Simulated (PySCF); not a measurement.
H3FGaNO (SMILES [NH2][Ga]([OH])[F]), singlet, geometry from GFN2-xTB (such geometries of metal compounds can be far from the true shape); M062X/6-31G, TDA (PySCF).

Starting point, a job that works:

PySCF was given this input:
```python
from pyscf import gto, scf, dft, tdscf

mol = gto.Mole()
mol.atom = '''
    Ga   -0.01707687   -0.00112287    0.00319119
    F     1.68408122   -0.25439457   -0.34559816
    O    -0.58873865   -0.73765140    1.46574547
    H     0.03666738   -1.19762752    2.02747354
    N    -1.03061509    1.06820275   -1.08940212
    H    -2.02100844    0.84794797   -1.06051954
    H    -0.71879204    1.09783163   -2.05564651
'''
mol.basis = '6-31g'
mol.verbose = 4
mol.build()

mf = dft.RKS(mol)
mf.xc = 'm062x'
mf.kernel()
td = mf.TDA()
td.nstates = 5
td.kernel()
td.analyze()
```

It converges to -2156.08941 Eh.

Edit:
```diff
 td = mf.TDA()
-td.nstates = 5
+td.nstate = 5
 td.kernel()
```

Q: What does the program do after this edit?

A: td.nstate is no attribute, so the default of three states ran. The run ends without an error and gives excitation energies of 5.64, 7.03, 7.24 eV, where the correct input gives 5.64, 7.03, 7.24, 7.41, 8.08 eV.

Edit:
```diff
 '''
-mol.basis = '6-31g'
+mol.basis = 'sto-3g'
 mol.build()
```

Q: What happens when this is run?

A: A minimal basis was used for excited states. The run ends without an error and gives excitation energies of 2.80, 2.91, 3.22, 3.26, 3.58 eV, where the correct input gives 5.64, 7.03, 7.24, 7.41, 8.08 eV.

Edit:
```diff
 td.nstates = 5
+td.analyze()
 td.kernel()
-td.analyze()
```

Q: What does the program do after this edit?

A: td.analyze() was called ahead of td.kernel(). The run stops with an error: `TypeError: unsupported operand type(s) for *: 'NoneType' and 'float'`.
